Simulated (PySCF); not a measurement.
C₄H₁₃N₂Si, charge -1, singlet, geometry from GFN2-xTB (a state made from the parent by changing its charge); PySCF with MP2/3-21G.

PySCF was given this input:
```python
from pyscf import gto, scf, mp

mol = gto.Mole()
mol.atom = '''
    C    -1.42356733   -0.50317195   -1.29333983
    C    -1.12009437    0.24583731    0.00573054
    C    -2.00597046    1.51071663    0.06140019
    C    -1.49765763   -0.65911200    1.20153993
    N     0.25715410    0.63380709    0.02608513
    Si    1.62594158   -0.47994618   -0.27390115
    N     2.98803168   -0.22722780    0.61603874
    H    -1.11288866    0.10092950   -2.14187383
    H    -0.86667504   -1.43359474   -1.31608507
    H    -2.49031493   -0.71959030   -1.37558209
    H    -3.06485734    1.25247131    0.01521644
    H    -1.82223855    2.05877230    0.98532186
    H    -1.76479578    2.16401320   -0.77502223
    H    -0.85044690   -1.53171978    1.19730539
    H    -2.53952171   -0.97984225    1.14812309
    H    -1.34115021   -0.12512472    2.13871469
    H     0.44313845    1.17268128    0.86237928
    H     1.16617913   -1.87455213    0.05335027
    H     1.59337074   -0.44360310   -1.78593726
    H     3.45445700    0.66673101    0.48185317
'''
mol.basis = '3-21g'
mol.charge = -1
mol.verbose = 4
mol.build()

mf = scf.RHF(mol)
mf.kernel()

pt = mp.MP2(mf, frozen=11)
pt.kernel()
print('E(MP2) = %.10f' % pt.e_tot)
```

What the program printed (banner, timings and long lists left out):

```
PySCF version 2.14.0

[INPUT] verbose = 4
[INPUT] num. atoms = 20
[INPUT] num. electrons = 66
[INPUT] charge = -1
[INPUT] spin (= nelec alpha-beta = 2S) = 0
[INPUT] symmetry False subgroup None
[INPUT] Mole.unit = angstrom
[INPUT] Symbol           X                Y                Z      unit          X                Y                Z       unit  Magmom
[...]
nuclear repulsion = 397.496715782951
number of shells = 63
number of NR pGTOs = 156
number of NR cGTOs = 93
basis = 3-21g
ecp = {}

******** <class 'pyscf.scf.hf.RHF'> ********
method = RHF
initial guess = minao
damping factor = 0
level_shift factor = 0
DIIS = <class 'pyscf.scf.diis.CDIIS'>
diis_start_cycle = 1
diis_space = 8
diis_damp = 0
SCF conv_tol = 1e-09
SCF conv_tol_grad = None
SCF max_cycles = 50
direct_scf = True
direct_scf_tol = 1e-13
Set gradient conv threshold to 3.16228e-05
Initial guess from minao.
init E= -554.509291031135
[...]
cycle= 1 E= -553.709481416961  delta_E=  0.8  |g|= 0.615  |ddm|=    4
[...]
cycle= 2 E= -553.792995911493  delta_E= -0.0835  |g|= 0.352  |ddm|= 1.19
[...]
cycle= 3 E= -553.820405274746  delta_E= -0.0274  |g|= 0.0651  |ddm|= 0.453
[...]
cycle= 4 E= -553.821804233083  delta_E= -0.0014  |g|= 0.0171  |ddm|= 0.133
[...]
cycle= 5 E= -553.821886770783  delta_E= -8.25e-05  |g|= 0.00433  |ddm|= 0.0239
[...]
cycle= 6 E= -553.821896810801  delta_E= -1e-05  |g|= 0.00117  |ddm|= 0.0126
[...]
cycle= 7 E= -553.821898037666  delta_E= -1.23e-06  |g|= 0.000376  |ddm|= 0.00464
[...]
cycle= 8 E= -553.821898178893  delta_E= -1.41e-07  |g|= 0.000125  |ddm|= 0.0016
[...]
cycle= 9 E= -553.821898192417  delta_E= -1.35e-08  |g|= 4.57e-05  |ddm|= 0.000453
[...]
cycle= 10 E= -553.821898194756  delta_E= -2.34e-09  |g|= 1.53e-05  |ddm|= 0.000209
[...]
cycle= 11 E= -553.82189819503  delta_E= -2.74e-10  |g|= 3.64e-06  |ddm|= 8.4e-05
[...]
Extra cycle  E= -553.82189819504  delta_E= -9.78e-12  |g|= 1.75e-06  |ddm|= 8.58e-06
converged SCF energy = -553.82189819504

******** <class 'pyscf.mp.mp2.RMP2'> ********
nocc = 22, nmo = 82
frozen orbitals 11
E(RMP2) = -554.468264239232  E_corr = -0.646366044192165
E(SCS-RMP2) = -554.47294319687  E_corr = -0.651045001830546
E_corr(same-spin) = -0.14376259753852
E_corr(oppo-spin) = -0.502603446653644
E(MP2) = -554.4682642392
```
